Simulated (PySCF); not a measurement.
# Correlation energy of Cf (californium, neutral)

[Rn] 5f10 7s2, one real determinant. Computed with PySCF 2.14 in cc-pVDZ-X2C, with scalar relativity by spin-free X2C-1e. Frozen: [Xe] 4f14 5d10; 20 electrons correlated.

MP2 pair energies summed by pair of shells (mhartree):

| pair | energy | share (%) |
| --- | --- | --- |
| 5f-6p | -247.29 | 33.8 |
| 5f-5f | -243.78 | 33.4 |
| 6p-6p | -97.01 | 13.3 |
| 5f-6s | -41.50 | 5.7 |
| 6p-7s | -30.74 | 4.2 |
| 5f-7s | -25.21 | 3.4 |
| 6s-6p | -23.50 | 3.2 |
| 7s-7s | -16.53 | 2.3 |
| 6s-6s | -4.01 | 0.5 |
| 6s-7s | -1.24 | 0.2 |

Total MP2 correlation energy: -730.80 mhartree.

Same-spin part -278.68 and opposite-spin part -452.13 mhartree; SCS-MP2 scales them by 1/3 and 6/5 to -635.44 mhartree.

The reference is one real determinant that mixes LS terms of this configuration.
